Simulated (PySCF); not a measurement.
**Structure from 2D NMR**

Compound of formula C7H18AlP. Correlations simulated from computed shifts and the bond graph:

HSQC (one-bond C–H):
```
  δH    δC
2.81  29.3
2.17  31.4
1.68  36.2
1.45  31.4
1.16  26.0
1.14  17.9
```

COSY cross peaks (H two or three bonds apart, from the bond graph; peaks can be absent where the dihedral angle is near 90°):
```
  δH    δH
2.81  2.17
2.81  1.45
2.81  1.16
2.17  1.45
1.68  1.14
```

HMBC (two and three bonds, from the bond graph):
```
  δH                      δC
3.76              36.2, 31.4
2.81              31.4, 26.0
2.17  36.2, 31.4, 29.3, 26.0
1.68              31.4, 17.9
1.45  36.2, 31.4, 29.3, 26.0
1.16              31.4, 29.3
1.14              36.2, 17.9
```

[PySCF 2.14.0 with density-fitted response routines: σ from GIAO-PBE0/pcSseg-1; coordinates at the PBE0-D3(BJ)/def2-SVP level; rapidly exchanging positions averaged; isolated molecule; no relativistic terms; one computed conformer]

δ = σ(ref) − σ, references computed at the same level: TMS for $^{1}$H (31.27 ppm), $^{13}$C (184.41 ppm).

Exchangeable hydrogens are left out of these lists.

Work out the connectivity.

Results:

`InChI=1S/C7H15P.Al.3H/c1-6(2)8-4-7(3)5-8;;;;/h6-7H,4-5H2,1-3H3;;;;/t7-,8+;;;;`.

Atoms are numbered as in `[CH3:1][CH:2]([CH3:3])[P@+:4]1([AlH3-:5])[CH2:6][C@H:7]([CH3:8])[CH2:9]1`. Each H is labelled by its parent atom. Ha(C6), Ha(C9) are cis to C8 on the ring; Hb(C6), Hb(C9) are trans to C8 on the ring.

1. δC 36.2 is C2, an sp3 CH bonded to P (δH 1.68).
2. δC 31.4 is C6/C9, an sp3 CH2 bonded to P (δH 2.17, 1.45).
3. δC 29.3 is C7, an sp3 CH in a ring (δH 2.81).
4. δC 26.0 is C8, a methyl carbon (δH 1.16).
5. δC 17.9 is C1/C3, a methyl carbon (δH 1.14).
6. COSY links 2.81–2.17, 2.81–1.45, 2.81–1.16, 2.17–1.45, 1.68–1.14.

The shifts were computed for this structure.

Hydrides on Al or Ga are broadened by the quadrupolar metal nucleus. Shifts are as computed. Against solution values, carbons near 30 ppm lie about +2 ppm off and those near 130 ppm about +5 ppm. Of 1309 compounds with measured shifts, 239 miss one by over three times the rms of a fit or turn the order of signals round; such compounds aren't used in these exercises.

The PBE0/pcSseg-1 NMR shielding run behind this (27 atoms in its input) took 85 s of wall time on one thread of Arm Neoverse V1, with a peak memory of 1.2 GiB. The host was shared with other jobs.
